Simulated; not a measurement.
Species: Er+. Configuration: [Xe] 4f12 6s1 (the NIST ground configuration). All-electron calculation, scalar-relativistic Kohn-Sham, r2SCAN, spin-polarised, spherical densities, finite nucleus; open shells are filled with parallel spins first (spin-orbit coupling, left out, can overturn this in heavy ions); meta-GGA in the generalised Kohn-Sham scheme; Fermi nuclear charge, rms radius 5.2516 fm. Program: a radial shooting solver on a logarithmic mesh with Libxc functionals.

Radial electron density D(r) = 4 pi r^2 rho(r):

r (bohr),D(r) (e/bohr),spin D(r)
0.00218,17.53,0.000817
0.002559,21.98,0.00102
0.002979,27.01,0.00124
0.003468,32.89,0.00149
0.004037,39.62,0.00176
0.004737,47.53,0.00207
0.005515,55.66,0.00236
0.00642,64.07,0.00262
0.007534,72.75,0.00282
0.008771,80.22,0.00290
0.01021,86.26,0.00282
0.01198,90.38,0.00253
0.01395,91.70,0.00205
0.01624,90.50,0.00141
0.01906,87.17,0.000693
0.02219,83.46,0.000173
0.02583,81.17,0.0000733
0.03031,82.47,0.000684
0.03529,88.52,0.00202
0.04108,98.81,0.00384
0.04821,111.3,0.00550
0.05612,120.3,0.00588
0.06533,122.2,0.00459
0.07667,115.4,0.00261
0.08925,103.9,0.00422
0.1039,94.44,0.0167
0.121,93.19,0.0509
0.142,100.9,0.124
0.1653,108.9,0.246
0.1924,107.0,0.436
0.2258,90.27,0.734
0.2628,68.05,1.13
0.306,52.55,1.61
0.3591,50.70,2.15
0.418,57.13,2.54
0.4866,60.19,2.71
0.5711,53.44,2.61
0.6648,40.73,2.33
0.7739,28.40,1.96
0.9082,19.80,1.53
1.057,15.31,1.09
1.231,12.28,0.684
1.444,9.156,0.346
1.682,6.165,0.173
1.958,3.658,0.150
2.297,1.905,0.230
2.674,1.025,0.323
3.113,0.6234,0.370
3.625,0.4251,0.343
4.253,0.2732,0.250
4.952,0.1522,0.145
5.765,0.06742,0.0654
6.765,0.02131,0.0208
7.875,0.005203,0.00510
9.168,0.0009018,0.000885

D(r) has 4 maxima, at r = 0.0140, 0.0628, 0.175, 0.475 bohr, and minima at 0.0269, 0.114, 0.337 bohr, inside which lie 1.93, 11.12, 29.53 electrons.

Time and hardware: the calculation behind this took 0.5 s on one thread (processor not recorded).
